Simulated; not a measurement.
Reactions of CH6ClFSi2, SMILES `C[SiH2][SiH](F)Cl`.

Gas-phase electronic energies from the program, PBE0-D4/def2-TZVP geometries. CBS: MP2 limit from def2 TZ/QZ plus the TZ coupled-cluster correction, frozen cores. This one scheme is used for every species, atoms too. No spin–orbit coupling; open shells (•) take unrestricted orbitals. Spin–orbit coupling would lower the free atoms: a little for C, Cl, F, Si. For Se outer-core shells are correlated without core-valence functions, so the limit isn't a true one: a few kJ/mol of doubt a bond, and 10 to 20 or more in all where bonds break to atoms. Scalar relativity is left out up to krypton. Each species was taken in one conformer, which may not be the lowest. Close contacts that the SMILES don't draw, and that count in the energies: S···B 2.11 Å in `BCS[SiH](F)Cl`.

(1) Order these by ΔE at CCSD(T)/CBS, lowest first. (Best estimate.)
A. `C[SiH2][SiH](F)Cl` + CH₄ → `C[SiH2][SiH](C)Cl` + H–F
B. `C[SiH2][SiH](F)Cl` + HCl → `C[SiH2][SiH](Cl)Cl` + H–F
C. `C[SiH2][SiH](F)Cl` + `B[SeH]` → `B[Se][SiH2]C` + `F[SiH2]Cl`
D. `C[SiH2][SiH](F)Cl` → `F[SiH2]C[SiH2]Cl`
E. `C[SiH2][SiH](F)Cl` → C• + Cl• + F• + 6 H• + 2 Si•
F. `C[SiH2][SiH](F)Cl` + `BCS` → `BCS[SiH](F)Cl` + `C[SiH3]`

Largest T1 diagnostic: 0.013, for `B[SeH]`.

## Answers

(1) F (-99.2 kJ/mol), C (-67.8 kJ/mol), D (-12.0 kJ/mol), B (+32.9 kJ/mol), A (+133.2 kJ/mol), E (+3828.6 kJ/mol).

Wall times of runs on species here (2 to 14 atoms): PBE0-D4/def2-TZVP relaxation (13 runs), 0.65 to 80 s each on 2 to 4 threads, plus one NVIDIA H100 GPU for one of the runs; PBE0-D4/def2-TZVP vibrational analysis (10 runs), 1.2 s to 4.2 min each on 2 to 4 threads. They ran on various AMD EPYC and Arm Neoverse processors (where recorded). Some hosts and some GPUs were shared, so the times are rough. The program was a development build.
